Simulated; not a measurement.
Program: an electronic-structure code. Geometries: PBE0-D4/def2-TZVP. ΔE: electronic, gas phase. CCSD(T)/CBS is the MP2 limit (def2-TZVPP, def2-QZVPP) plus CCSD(T) − MP2 in def2-TZVPP, frozen cores. This one scheme is used for every species. Functionals use def2-TZVPP. B3LYP here is the variant with VWN-RPA as its local correlation; programs differ in this. HSE06 is defined as in plane-wave codes. Each species was taken in one conformer, which may not be the lowest.

`F[SiH](F)Cl` + `N=C=O` → `O=C=N[SiH](F)Cl` + H–F  (ligand exchange at the Si–F bond)

```
             level  ΔE (kJ/mol)  difference from CCSD(T)/CBS
       LDA (SPW92)         50.8                          3.7
         revPBE-D4         44.7                         -2.4
          B3LYP-D4         49.1                          2.0
        r2SCANh-D4         52.6                          5.5
          HSE06-D4         44.9                         -2.2
          BHLYP-D4         47.4                          0.3
              PBE0         49.3                          2.2
           r2SCAN0         51.5                          4.4
             HSE06         49.0                          1.9
         CAM-B3LYP         56.9                          9.8
RPA@PBE/def2-TZVPP         51.6                          4.5
       HF/def2-SVP         36.2                        -10.9
  CCSD(T)/def2-SVP         44.1                         -3.0
SCS-MP2/def2-TZVPP         47.9                          0.8
     HF/def2-QZVPP         54.2                          7.1
SCS-MP2/def2-QZVPP         47.6                          0.5
       CCSD(T)/CBS         47.1                            0
```

Largest T1 diagnostic among the species: 0.018.

From BLYP to BHLYP (50 % exact exchange), in def2-TZVPP and without D4, ΔE moves by −7.1 kJ/mol. Leaving LDA and LC-ωPBE aside and taking each functional with its dispersion term where it has one, the values, not all of them listed here, spread over 11.5 kJ/mol, from revPBE-D4 to B97M-V. The D4 term adds −7.5 kJ/mol with B3LYP and −4.3 kJ/mol with PBE0; it sums over pairs of atoms, weighted by their polarisabilities, and B3LYP, whose exchange is more repulsive, gets the larger term.

CCSD(T)/CBS has its own doubt, a few kJ/mol and more with outer-core shells, so smaller differences from it don't rank the levels.

Wall-clock times of runs on species here (2 to 7 atoms): CCSD(T)/def2-SVP single point (4 runs), 0.15 to 4.6 s each on 2 to 4 threads; PBE0-D4/def2-TZVPP single point (4 runs), 0.15 to 3.4 s each on 2 to 4 threads; B3LYP-D4/def2-TZVPP single point (4 runs), 0.25 to 4.8 s each on 2 to 4 threads; B97M-V/def2-TZVPP single point (4 runs), 0.45 to 10 s each on 2 to 4 threads; CCSD(T)/def2-QZVPP single point (2 runs), 0.75 to 28 s each on 2 threads; PBE0-D4/def2-TZVP vibrational analysis (4 runs), 1.2 s to 1.9 min each on 2 to 4 threads. The processor wasn't recorded. The program was a development build.
